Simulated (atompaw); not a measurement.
**Logarithmic derivatives: indium (In), PAW (atompaw)**

| Quantity | Value |
| --- | --- |
| Element | indium (In) |
| Generator | atompaw 4.2.0.5 |
| Type | PAW |
| Functional | PBE |
| Relativity | scalar-relativistic |
| Frozen core | [Kr] |
| Valence charge | 13 |
| Reference configuration | 4d10 5s2 5p1 |
| Partial waves | 5s (bound): rc 2.20 bohr; 5s channel at 2.2 Ry: rc 2.45 bohr; 5p (bound): rc 2.45 bohr; 5p channel at 2.5 Ry: rc 2.45 bohr; 4d (bound): rc 1.25 bohr; 4d channel at -0.26 Ry: rc 1.25 bohr |
| Local potential | vpsmatchnc scheme with l = 3 at 0 Ry, radius 1.65 bohr |
| Core correction | smooth core density matched at 2.05 bohr |
| Augmentation charge | sinc compensation charge, radius 1.95 bohr; PAW radius 2.45 bohr; waves and projectors: custom polynom2 7 10 vanderbiltortho |

The phase is arctan(r·u′/u) with u = r·R(r), unwrapped; energies in Ry, scanned from -3 to 5 Ry. A pole is an energy at which the radial function vanishes at the test radius. The pseudo phase is shifted by a multiple of π to meet the all-electron one at the reference energy, and phase errors are pseudo minus all-electron; the curves can meet again beyond the range given. Levels narrower than the energy grid can be missing from the lists of poles.

Problem. For each channel, where are the poles, and over which energies does the pseudopotential scatter like the atom?

Solution.

```
channel  radius (bohr)  reference energy (Ry)  poles, all-electron  poles, pseudo  unbroken range about the reference energy with phases within 0.05 rad  phase error 1 Ry above the reference energy (rad)
      s           2.46                  -0.60                 1.48     1.48, 3.23                                                              below 3.1                                             -0.001
      p           2.46                  -0.19                 2.85           2.85                                                        the whole range                                             -0.001
      d           2.46                  -1.37                -1.21          -1.21                                                        the whole range                                             +0.000
```

Note: ghost states, extra bound levels that the all-electron valence spectrum of the same l lacks: s at -643.5 eV, p at -127.0 eV. A true bound ghost makes a file unfit for plane-wave use.

Phases in the d channel:

| E (Ry) | all-electron | pseudo |
| --- | --- | --- |
| -3.00 | 1.323 | 1.323 |
| -2.52 | 1.288 | 1.288 |
| -2.04 | 1.214 | 1.214 |
| -1.56 | 0.626 | 0.626 |
| -1.08 | -1.667 | -1.667 |
| -0.60 | -1.800 | -1.800 |
| -0.12 | -1.879 | -1.879 |
| 0.36 | -1.969 | -1.969 |
| 0.84 | -2.110 | -2.110 |
| 1.32 | -2.388 | -2.387 |
| 1.80 | -3.023 | -3.023 |
| 2.28 | -3.847 | -3.846 |
| 2.76 | -4.262 | -4.261 |
| 3.24 | -4.449 | -4.448 |
| 3.72 | -4.551 | -4.550 |
| 4.20 | -4.616 | -4.615 |
| 4.68 | -4.663 | -4.662 |

The atompaw run behind this took 6.4 s of wall time on one thread (processor not recorded).
